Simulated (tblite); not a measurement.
Input of a run (GFN2-xTB geometry optimisation, gas phase (tblite 0.8.0)), started from a force field or distance geometry:
```
{"job": {"kind": "relax", "xc": "GFN2-xTB", "basis": "xTB"}, "charge": 0, "multiplicity": 2}
C     -1.469200    -1.756600    -0.039000
C     -0.387300    -0.739000    -0.184600
C     -0.759000     0.674600    -0.482100
C      0.100300     1.742000     0.186800
S      1.845400     1.648500    -0.303300
C      2.207700    -0.012700     0.301600
S      1.231600    -1.291700    -0.513200
H     -2.206100    -1.414300     0.705800
H     -1.984800    -1.896700    -0.994300
H     -1.103600    -2.726900     0.299000
H     -1.806300     0.843100    -0.162900
H     -0.768600     0.822800    -1.571400
H     -0.276100     2.732100    -0.055900
H      0.047500     1.644200     1.283200
H      2.053900    -0.040600     1.389100
H      3.267200    -0.219800     0.129700
```

Output (eV, eV/Å):
```
step      E/eV     max force
  0    -591.00460    0.793
  1    -591.03428    0.346
  2    -591.04836    0.230
  3    -591.05703    0.220
  4    -591.06278    0.231
  5    -591.06702    0.170
  6    -591.06981    0.108
  7    -591.07098    0.071
  8    -591.07170    0.099
  9    -591.07245    0.093
 10    -591.07325    0.065
 11    -591.07395    0.076
 12    -591.07455    0.061
 13    -591.07517    0.090
 14    -591.07583    0.093
 15    -591.07639    0.065
 16    -591.07676    0.055
 17    -591.07701    0.041
 18    -591.07723    0.040
 19    -591.07743    0.038
 20    -591.07758    0.036
 21    -591.07768    0.022
 22    -591.07778    0.024
 23    -591.07789    0.026
 24    -591.07800    0.032
 25    -591.07809    0.023
 26    -591.07817    0.021
 27    -591.07825    0.026
 28    -591.07834    0.032
 29    -591.07844    0.032
 30    -591.07851    0.021
 31    -591.07857    0.019
 32    -591.07863    0.022
 33    -591.07869    0.023
 34    -591.07874    0.019
 35    -591.07878    0.017
 36    -591.07880    0.014
 37    -591.07883    0.014
 38    -591.07886    0.012
 39    -591.07888    0.009
```

Question: Summarise the run.

Answer: The energy falls by 1.7 kcal/mol over 39 L-BFGS steps, the largest force on an atom goes from 0.79 to 0.009 eV/Å, and the atoms move by 0.055 Å rms after alignment. The bond that changes most is C6–S7 (ends: carbon bonded to 2 S and 2 H; sulfur bonded to 2 C), which lengthens by 0.034 Å. Bonds longer at the end by more than 0.005 Å: 2 of 16; shorter: 7. Among the angles that change most is H15–C6–H16, from 106.6° to 110.9°. The energy never rose by more than 1e-5 eV on the way. The first step brought 40 % of the lowering.

Question: What are the final bond lengths?

Answer: C1–C2 1.486 Å, C2–C3 1.494 Å, C3–C4 1.528 Å, C4–S5 1.822 Å, S5–C6 1.802 Å, C6–S7 1.837 Å, C2–S7 1.727 Å, C1–H8 1.092 Å, C1–H9 1.095 Å, C1–H10 1.087 Å, C3–H11 1.094 Å, C3–H12 1.099 Å, C4–H13 1.089 Å, C4–H14 1.091 Å, C6–H15 1.089 Å, C6–H16 1.086 Å. Numbering counts from 1 in the input's order; the species is `C[C]1CCSCS1` [radical].

The run took 0.27 s of wall time on one thread of an Arm Neoverse V1, shared host with 32 logical CPUs at a one-minute load of 26.

Its GFN2-xTB frequencies are all real (lowest 69 cm⁻¹).

One conformer stands for the species.

All values are computed, not measured.
